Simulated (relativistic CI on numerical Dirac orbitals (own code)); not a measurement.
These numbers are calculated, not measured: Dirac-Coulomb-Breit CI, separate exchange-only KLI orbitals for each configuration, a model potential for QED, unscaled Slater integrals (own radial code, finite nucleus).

Configurations in the expansion (outside the closed core [Kr] 4d10): 4f14.5s2.5p6.5d7, 4f14.5s2.5p6.5d6.5f, 4f14.5s2.5p5.5d8, 4f14.5s2.5p6.5d6.5g, 4f14.5s2.5p6.5d6.6s, 4f14.5s2.5p5.5d7.5f, 4f14.5s.5p6.5d8, 4f14.5s2.5p6.5d5.5f.6s, 4f14.5s2.5p6.5d6.6p, 4f14.5s2.5p5.5d7.5g, 4f14.5s.5p6.5d7.5f, 4f14.5s2.5p6.5d5.6s.6p, 4f14.5s2.5p6.5d6.6d, 4f14.5s2.5p5.5d7.6s, 4f14.5s2.5p6.5d6.7s, 4f13.5s2.5p6.5d8, 4f14.5s2.5p6.5d5.6s2, 4f14.5s2.5p6.5d4.5f.6s2, 4f14.5s2.5p6.5d4.5g.6s2, 4f14.5s2.5p5.5d5.5f.6s2, 4f14.5p6.5d9, 4f14.5p5.5d10, 4f14.5p5.5d9.5f, 4f14.5p6.5d8.6s, 4f14.5p5.5d9.6s, 4f14.5p5.5d8.5f.6s. Double excitations out of closed p, d and f shells are left out; levels of such configurations are missing from the list, as are those of other unlisted configurations, and high levels can miss mixing partners. These lack a partner that the ground configuration has and come out too high: 4f14.5s2.5p5.5d7.5g, 4f13.5s2.5p6.5d8.

At this charge energies of transitions that change n are usually good to better than 1 %, and those within a shell (Δn = 0) to a few per cent. Terms inside the open d or f shell come out 10 to 20 % too wide with unscaled integrals.

Outline of the computed level scheme of Rg XXXVII. Lowest level of each configuration: 4f14.5s2.5p6.5d7 4F_9/2 at 0.000 eV; 4f14.5s2.5p6.5d6.5f 4G°_9/2 at 198.811 eV; 4f14.5s2.5p5.5d8 4G°_11/2 at 200.336 eV.

Some strong electric-dipole decays among the lowest 45 levels: 4f14.5s2.5p6.5d6.5f 4F°_7/2 → 4f14.5s2.5p6.5d7 4F_9/2 (2.9e+11 s⁻¹); 4f14.5s2.5p6.5d6.5f 2F°_7/2 → 4f14.5s2.5p6.5d7 4F_9/2 (4.6e+10 s⁻¹); 4f14.5s2.5p5.5d8 2D°_5/2 → 4f14.5s2.5p6.5d7 2D_5/2 (3.2e+10 s⁻¹); 4f14.5s2.5p5.5d8 4F°_9/2 → 4f14.5s2.5p6.5d7 4F_9/2 (3.1e+10 s⁻¹); 4f14.5s2.5p5.5d8 2P°_3/2 → 4f14.5s2.5p6.5d7 2P_3/2 (2.7e+10 s⁻¹); 4f14.5s2.5p6.5d6.5f 2D°_3/2 → 4f14.5s2.5p6.5d7 2D_5/2 (2.6e+10 s⁻¹); 4f14.5s2.5p6.5d6.5f 4D°_1/2 → 4f14.5s2.5p6.5d7 2P_3/2 (2.4e+10 s⁻¹); 4f14.5s2.5p5.5d8 2D°_5/2 → 4f14.5s2.5p6.5d7 2P_3/2 (1.5e+10 s⁻¹).

LS names give the leading component of a level, which can be under half, so a name can repeat, a term be missing and a line seem to break the LS rules.

Time and hardware: the calculation behind this took 14 s of wall time on one thread of Arm Neoverse V1. The host was shared with other jobs, which can slow a run.
